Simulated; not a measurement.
A set of 12 reactions (isomerisation), with CCSD(T)/CBS values in kJ/mol:

```json
{"reaction": "`C/C=C(\\O)F` → `C=CC(O)F`", "ΔE": "1.7"}
{"reaction": "`N[SiH2]CBO` → `COB(N)[SiH3]`", "ΔE": "66.4"}
{"reaction": "`CC(C)[O][GeH]` → `C[CH](C)[Ge][OH]`", "ΔE": "-53.0"}
{"reaction": "`[BH2][GeH2][SiH2]C` → `C[SiH2][BH][GeH3]`", "ΔE": "35.4"}
{"reaction": "`FCC(F)(F)COC(F)(F)F` → `FCC(F)(F)OC(F)(F)CF`", "ΔE": "31.7"}
{"reaction": "`NC(=S)[SiH2][SiH3]` → `[SiH3][SiH]1NCS1`", "ΔE": "-75.5"}
{"reaction": "`NC(=S)[SiH2][SiH3]` → `N=C([SiH3])S[SiH3]`", "ΔE": "8.6"}
{"reaction": "`C/C=C(\\O)F` → `FCC1CO1`", "ΔE": "88.5"}
{"reaction": "`C[C@@H]1CCC[C@H]1C` → `C1CCCCCC1`", "ΔE": "14.4"}
{"reaction": "`F[SiH](F)[SiH2]Cl` → `F[Si](F)([SiH3])Cl`", "ΔE": "-24.6"}
{"reaction": "`C/C=C(\\O)F` → `CC1(F)CO1`", "ΔE": "43.3"}
{"reaction": "`O[SiH2][CH2][SbH2]` → `C[SiH](O)[SbH2]`", "ΔE": "-44.6"}
```

Gas-phase electronic energies from the program, PBE0-D4/def2-TZVP geometries. CCSD(T)/CBS is the MP2 limit (def2-TZVPP, def2-QZVPP) plus CCSD(T) − MP2 in def2-TZVPP, frozen cores. Double bonds are as drawn, so ΔE can hold a change between cis and trans. Functionals use def2-TZVPP. B3LYP here is the variant with VWN-RPA as its local correlation; programs differ in this. def2 core potentials past Kr. For Ge, Sb outer-core shells are correlated without core-valence functions, which leaves a few kJ/mol of doubt a bond. Scalar relativity is left out up to krypton. One conformer a species, not always the lowest.

**Question.** Give the mean, mean absolute and largest difference (level minus CCSD(T)/CBS, kJ/mol) for: PBE-D4, r2SCAN-D4, PBE0-D4, B3LYP-D4, ωB97X-V, ωB97M-V, B2PLYP, r2SCAN, HF/def2-TZVPP, SCS-MP2/def2-TZVPP, CCSD/def2-TZVPP, CCSD(T)/def2-TZVPP, HF/CBS(def2), MP2/CBS(def2). (Best estimate.)

**Answer.** The calculation gave: 
```
             level  mean  mean absolute  largest
            PBE-D4   1.1            7.8    -20.1
         r2SCAN-D4   2.0            6.0     14.3
           PBE0-D4   0.1            5.7     15.8
          B3LYP-D4   2.8            7.0     19.8
           ωB97X-V  -2.2            5.5    -13.1
           ωB97M-V   0.6            2.0      5.7
            B2PLYP   2.6            3.9     13.5
            r2SCAN   2.1            6.0     14.3
     HF/def2-TZVPP   2.3            4.6     24.4
SCS-MP2/def2-TZVPP  -0.2            3.6     -8.3
   CCSD/def2-TZVPP  -0.4            2.3      6.3
CCSD(T)/def2-TZVPP   0.0            2.4     -5.2
      HF/CBS(def2)   2.5            4.7     25.6
     MP2/CBS(def2)   0.6            4.2     13.7
```

The largest T1 diagnostic in the set is 0.017, for `NC(=S)[SiH2][SiH3]` (customary mark 0.02).

CCSD(T)/CBS is a level of theory with its own doubt, and the functionals carry their triple-zeta basis error, so these figures describe this set and don't rank the functionals.

Wall-clock times of runs on species here (8 to 21 atoms): PBE-D4/def2-TZVPP single point (21 runs), 1.1 to 10 s each on 2 to 4 threads, plus one NVIDIA H100 GPU for 4 of the runs; B3LYP-D4/def2-TZVPP single point (21 runs), 1.8 to 14 s each on 2 to 4 threads, plus one NVIDIA H100 GPU for 4 of the runs; MP2/def2-QZVPP single point (21 runs), 7 to 56 s each on 2 to 4 threads, plus one NVIDIA H100 GPU for 4 of the runs; PBE0-D4/def2-TZVP vibrational analysis (14 runs), 53 s to 5.9 min each on 4 threads, plus one NVIDIA H100 GPU for 2 of the runs. They ran on various AMD EPYC, Arm Neoverse and Intel Xeon processors. The hosts and some GPUs were shared, so the times are rough. The program was a development build.
